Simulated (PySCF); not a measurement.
Po: interval between two levels

Po [Xe] 4f14 5d10 6s2 6p4 [3P2, M_J = 2] → Po [Xe] 4f14 5d10 6s1 6p5 [3P2, M_J = 2], as a difference of total energies. Calculation: PySCF 2.14, in x2c-SVPall-2c with one added diffuse shell each of s, p type (8s12p7d2f, 93 functions); the two-component X2C-1e Hamiltonian. Correlated levels: [Kr] 4d10 4f14 frozen; the 22 highest virtual spinors dropped. "Screened" scales the spin-orbit matrix elements by Boettger's factors to mimic the two-electron term; Breit and QED terms are absent.

```csv
method,interval between two levels (cm⁻¹)
GHF (spin-free),96181
GMP2 (spin-free),92372
GHF (screened spin-orbit),99426
GMP2 (screened spin-orbit),94601
```

The labels give the starting determinants; with spin-orbit coupling the two ends relaxed to ⟨J²⟩ = 6.02, ⟨L²⟩ = 2.98, ⟨S²⟩ = 1.88 and ⟨J²⟩ = 6.05, ⟨L²⟩ = 2.27, ⟨S²⟩ = 2.29.
